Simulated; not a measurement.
Reactions of `C#CO[SiH2]F`.

Program: an electronic-structure code. Geometries: PBE0-D4/def2-TZVP. ΔE: electronic, gas phase. CCSD(T)/CBS adds triple-zeta CCSD(T) − MP2 to the extrapolated MP2 energy (def2 sets, frozen cores). This one scheme is used for every species. Functionals use def2-TZVPP. No spin–orbit coupling; open shells (•) take unrestricted orbitals. For Br outer-core shells are correlated without core-valence functions, which leaves a few kJ/mol of doubt a bond. Scalar relativity is left out up to krypton. Each species was taken in one conformer, which may not be the lowest.

```
                                                     reaction  CCSD(T)/CBS(def2) (eV)
                      `C#CO[SiH2]F` + H₂ → `C#CO[SiH3]` + H–F                    1.28
                `C#CO[SiH2]F` + `NBO` → `NBO[SiH2]F` + `C#CO`                       ?
  `C#CO[SiH2]F` + `N[SiH](O)O` → `O[SiH](O)N[SiH2]F` + `C#CO`                    0.27
    `C#CO[SiH2]F` + `CN[SiH3]` → `CN([SiH3])[SiH2]F` + `C#CO`                       ?
`C#CO[SiH2]F` + `CO[SiH](O)F` → `CO[SiH](F)O[SiH2]F` + `C#CO`                       ?
                `C#CO[SiH2]F` + CH₃NH₂ → `CN[SiH2]F` + `C#CO`                    0.32
                              `C#CO[SiH2]F` → `FC1=C[SiH2]O1`                    0.94
        `C#CO[SiH2]F` + `N[SiH3]` → `C#CN[SiH3]` + `O[SiH2]F`                   -0.57
                       `C#CO[SiH2]F` → `C#C[O]`• + `F[SiH2]`•                    3.97
                   `C#CO[SiH2]F` + HBr → `C#CO[SiH2]Br` + H–F                    0.49
```

(1) Fill in the missing values. (Estimate.)

Largest T1 diagnostic: 0.023, for `C#C[O]`•.

## Answers

(1) The calculation gave: `C#CO[SiH2]F` + `NBO` → `NBO[SiH2]F` + `C#CO`: -0.09 eV; `C#CO[SiH2]F` + `CN[SiH3]` → `CN([SiH3])[SiH2]F` + `C#CO`: +0.25 eV; `C#CO[SiH2]F` + `CO[SiH](O)F` → `CO[SiH](F)O[SiH2]F` + `C#CO`: -0.24 eV.

Wall times of runs on species here (2 to 13 atoms): PBE0-D4/def2-TZVPP single point (23 runs), 0.05 to 14 s each on 2 to 4 threads, plus one NVIDIA H100 GPU for 2 of the runs; PBE0-D4/def2-TZVP vibrational analysis (19 runs), 0.15 s to 4.3 min each on 2 to 4 threads. They ran on various AMD EPYC, Arm Neoverse and Intel Xeon processors (where recorded). Some hosts and some GPUs were shared, so the times are rough. The program was a development build.
